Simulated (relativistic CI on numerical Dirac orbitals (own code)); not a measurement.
Radial Dirac CI calculation of Ho51+.

Command:

```sh
python run_levels.py task.json out
```

Input:

```
atom Ho  Z=67  charge=51  electrons=16
nucleus A=165  rms_radius_fm=6.7629
hamiltonian dirac-coulomb  breit=on  qed=on  c_scale=1
orbitals kli  potential=per-configuration
slater_scale 1
correlation none
mixing on
grid step=0.0125 r_max=2.5
scf mixing=0.4 start=previous max_iterations=150 tolerance=2e-08 node_fill=0.05
configurations
  [Ne] 3s2 3p4
  [Ne] 3s 3p5
end
```

Output:

```
SCF 1: [Ne] 3s2 3p4
 iter      energy (Ha)   residual   last orbital (Ha)
    1     -9983.358176   3.74e+00   -157.13771
    2    -10014.263508   2.15e+00   -163.82090
    3    -10028.002424   3.83e-02   -172.55359
    4    -10028.007113   1.45e-02   -172.57747
    5    -10028.008427   5.41e-04   -172.50013
    6    -10028.008407   3.13e-05   -172.50438
    7    -10028.008405   8.70e-07   -172.50456
    8    -10028.008405   3.62e-09   -172.50456
SCF 2: [Ne] 3s 3p5
 iter      energy (Ha)   residual   last orbital (Ha)
    1    -10016.166775   2.66e-02   -172.50456
    2    -10016.167320   1.55e-02   -172.36466
    3    -10016.167777   4.39e-04   -172.16082
    4    -10016.167746   1.86e-06   -172.16181
    5    -10016.167746   1.96e-06   -172.16182
    6    -10016.167746   5.44e-09   -172.16183
orbital energies (Ha): 1s -2170.7205  2s -470.6472  2p1/2 -455.8668  2p3/2 -423.6760  3s -186.3063  3p1/2 -180.7374  3p3/2 -172.5046
configuration averages (Ha): Dirac-Coulomb, Breit, QED
  3s2 3p4                     -10028.008405   10.454238    8.135285
  3s 3p5                      -10016.167746   10.492094    8.024256
levels: no., configuration, term, J, E (cm-1), weight
   1 3s2 3p4                3P   2                0.0  0.69
   2 3s2 3p4                1S   0           150277.3  0.63
   3 3s2 3p4                3P   1          1739061.7  1.00
   4 3s2 3p4                1D   2          1813248.7  0.69
   5 3s 3p5                 3P*  2          3093453.1  1.00
   6 3s 3p5                 1P*  1          3341622.5  0.56
   7 3s2 3p4                3P   0          3616142.4  0.63
   8 3s 3p5                 3P*  0          4870334.9  1.00
   9 3s 3p5                 3P*  1          5023094.1  0.56
lowest total energy -10014.901644 Ha
end: converged
```

Against the reference input this run has: start potential previous, nuclear radius 6.7629 fm. The reference run ends at -10015.573855 Ha with Breit and QED terms. With a changed speed of light or nuclear radius the levels are not those of the real ion, and the QED model is not rescaled.
